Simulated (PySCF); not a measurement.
ClRb, charge +1, doublet, geometry from GFN2-xTB (such geometries of metal compounds can be far from the true shape) (a state made from the parent by changing its charge; the spin is typed, not shown lowest) (core potentials on Rb).

Input for PySCF:
```python
from pyscf import gto, scf, dft

mol = gto.Mole()
mol.atom = '''
    Rb   -0.000000   -0.000000   -1.025900
    Cl    0.000000    0.000000    2.232841
'''
mol.basis = 'def2-tzvpd'
mol.ecp = {'Rb': 'def2-tzvpd'}
mol.charge = 1
mol.spin = 1
mol.verbose = 4
mol.build()

mf = dft.UKS(mol)
mf.xc = 'pbe'
mf = mf.density_fit(auxbasis='def2-universal-jkfit')
mf.kernel()
mf.analyze()
```

Q: What does this run give for the total energy, nuclear repulsion energy, HOMO energy, <S^2>, number of basis functions?

A: 
```
Item                             Result
-------------------------  ------------
total energy               -483.8895 Eh
nuclear repulsion energy     24.8452 Eh
HOMO energy                   -12.52 eV
<S^2>                             0.753
number of basis functions            79
```

These values belong to the state on which the SCF converged, which isn't shown to be the lowest.
